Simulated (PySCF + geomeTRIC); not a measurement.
Species: C₂H₂O, SMILES `C#CO` (charge 0, multiplicity 1).

### Question
Give a relaxed geometry from r2SCAN-D4/def2-TZVP in PySCF + geomeTRIC.

### Answer
The end point of this relaxation of ethynol (the atoms follow the SMILES, hydrogens last).
Bonds (Å): C1–C2 1.201, C1–H4 1.061, C2–O3 1.304, O3–H5 0.968. Angles (°): C2–C1–H4 178.9, C1–C2–O3 175.7, C2–O3–H5 109.9.
